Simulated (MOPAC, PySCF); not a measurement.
[Ti(CH3)2(SH)2], neutral singlet in the gas phase. 

Z-matrix (Å, degrees):
```
Ti
C 1 2.0506
H 2 1.1120 1 109.93
H 2 1.1121 3 109.31 1 -121.11
H 2 1.1136 3 109.67 4 -120.55
C 1 2.0573 2 106.63 3 173.46
H 6 1.1108 1 112.72 2 175.89
H 6 1.1134 7 108.98 1 118.76
H 6 1.1134 7 110.05 8 119.96
S 1 2.2967 2 110.02 3 52.69
H 10 1.3704 1 85.67 2 146.22
S 1 2.2969 2 107.97 3 -71.34
H 12 1.3674 1 88.08 2 120.28
```
Charge 0, multiplicity 1.

All levels are single points at this geometry (BP86-D3(BJ)/def2-SVP); Pople sets use spherical d functions. Orbital energies aren't observables, and empty levels follow the basis.

```json
[
 {"level": "B3LYP-D3(BJ)/def2-TZVP in PySCF", "HOMO (eV)": "-7.39", "LUMO (eV)": "-2.51", "gap (eV)": "4.87", "dipole (D)": "1.22", "vertical IE, Delta-SCF (eV)": "–"},
 {"level": "PBE-D3(BJ)/def2-TZVP in PySCF", "HOMO (eV)": "-6.47", "LUMO (eV)": "-3.36", "gap (eV)": "3.11", "dipole (D)": "1.10", "vertical IE, Delta-SCF (eV)": "–"},
 {"level": "TPSSh-D3(BJ)/def2-TZVP in PySCF", "HOMO (eV)": "-7.02", "LUMO (eV)": "-2.84", "gap (eV)": "4.18", "dipole (D)": "1.21", "vertical IE, Delta-SCF (eV)": "–"},
 {"level": "B3LYP/6-311+G** (LANL2DZ on Ti) in PySCF", "HOMO (eV)": "-7.45", "LUMO (eV)": "-2.73", "gap (eV)": "4.72", "dipole (D)": "1.36", "vertical IE, Delta-SCF (eV)": "–"},
 {"level": "B3LYP/6-31G* (LANL2DZ on Ti) in PySCF", "HOMO (eV)": "-7.36", "LUMO (eV)": "-2.61", "gap (eV)": "4.75", "dipole (D)": "1.61", "vertical IE, Delta-SCF (eV)": "9.39"},
 {"level": "B3LYP/LANL2DZ in PySCF", "HOMO (eV)": "-7.53", "LUMO (eV)": "-2.77", "gap (eV)": "4.75", "dipole (D)": "1.88", "vertical IE, Delta-SCF (eV)": "–"},
 {"level": "BP86/6-31G* (LANL2DZ on Ti) in PySCF", "HOMO (eV)": "-6.53", "LUMO (eV)": "-3.48", "gap (eV)": "3.05", "dipole (D)": "1.49", "vertical IE, Delta-SCF (eV)": "–"},
 {"level": "M06-2X/6-31G* (LANL2DZ on Ti) in PySCF", "HOMO (eV)": "-8.73", "LUMO (eV)": "-1.56", "gap (eV)": "7.17", "dipole (D)": "1.82", "vertical IE, Delta-SCF (eV)": "–"},
 {"level": "SVWN5/6-31G* (LANL2DZ on Ti) in PySCF", "HOMO (eV)": "-6.53", "LUMO (eV)": "-3.54", "gap (eV)": "2.99", "dipole (D)": "1.48", "vertical IE, Delta-SCF (eV)": "–"},
 {"level": "HF/3-21G in PySCF", "HOMO (eV)": "-10.62", "LUMO (eV)": "1.27", "gap (eV)": "11.89", "dipole (D)": "2.83", "vertical IE, Delta-SCF (eV)": "–"},
 {"level": "HF/6-31G* (LANL2DZ on Ti) in PySCF", "HOMO (eV)": "-10.38", "LUMO (eV)": "1.02", "gap (eV)": "11.40", "dipole (D)": "2.17", "vertical IE, Delta-SCF (eV)": "–"},
 {"level": "HF/STO-3G in PySCF", "HOMO (eV)": "-7.50", "LUMO (eV)": "6.76", "gap (eV)": "14.27", "dipole (D)": "0.83", "vertical IE, Delta-SCF (eV)": "–"},
 {"level": "PM6 in MOPAC", "HOMO (eV)": "-9.37", "LUMO (eV)": "-2.06", "gap (eV)": "7.31", "dipole (D)": "1.31", "vertical IE, Delta-SCF (eV)": "–"}
]
```
